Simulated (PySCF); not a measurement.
Cartesian coordinates in Å; atom numbers follow the order of the lines, from 1:
```xyz
11

Cu    0.0194   -0.0011   -1.3687
N     0.0213   -0.0019    0.5096
C     0.0130   -0.0059    1.6651
C     0.0011   -0.0122    3.1124
H    -0.5551    0.8593    3.4873
H     1.0301    0.0261    3.4979
H    -0.4853   -0.9276    3.4796
C     0.0140   -0.0042   -3.2799
H    -1.0121   -0.0166   -3.6888
H     0.5347   -0.8888   -3.6885
H     0.5169    0.8874   -3.6953
```

All values are calculated (PySCF 2.14): structure optimised with PBE0-D3(BJ)/def2-SVP, shielding tensors at B3LYP/pcSseg-1 (pcSseg-2 on Cu) (GIAO). Averaged over atoms made equivalent by symmetry, fast rotation or ring inversion, non-relativistic Hamiltonian, gas phase, a single conformation.

Scale: $^{13}$C (σ = 179.24 ppm) and $^{1}$H (σ = 31.38 ppm) against TMS; NH3 for $^{15}$N (σ = 263.54 ppm) (reference shieldings calculated alike).

| atoms | nucleus | count | δ (ppm) |
| --- | --- | --- | --- |
| H9/H10/H11 | $^{1}$H | 3 | ? |
| C8 | $^{13}$C | 1 | -22.5 |
| N2 | $^{15}$N | 1 | 240.6 |
| C3 | $^{13}$C | 1 | 108.6 |
| H5/H6/H7 | $^{1}$H | 3 | ? |
| C4 | $^{13}$C | 1 | 0.8 |

Q: Fill in the missing shifts.

A: 
- H5/H6/H7: 2.07 ppm, hydrogen on a carbon bonded to C
- H9/H10/H11: -1.06 ppm, hydrogen on a carbon bonded to Cu

Shifts are as computed, not scaled to solution data. Of 1211 compounds with measured shifts, 218 miss one by over three times the rms of a fit or turn the order of signals round; such compounds aren't used in these exercises. Experimental scales use liquid or dissolved standards, which lie at an offset from isolated NH3 (liquid NH3: subtract about 20 ppm). Unscaled 15N shifts of sp2 nitrogen come out 20 to 40 ppm too high even then.

Run time: the B3LYP/pcSseg-1 Cu:pcSseg-2 NMR shielding run behind this (11 atoms in its input) took 21 s of wall time on one thread of Arm Neoverse V2, with a peak memory of 0.98 GiB. The host was shared, so the time is rough.
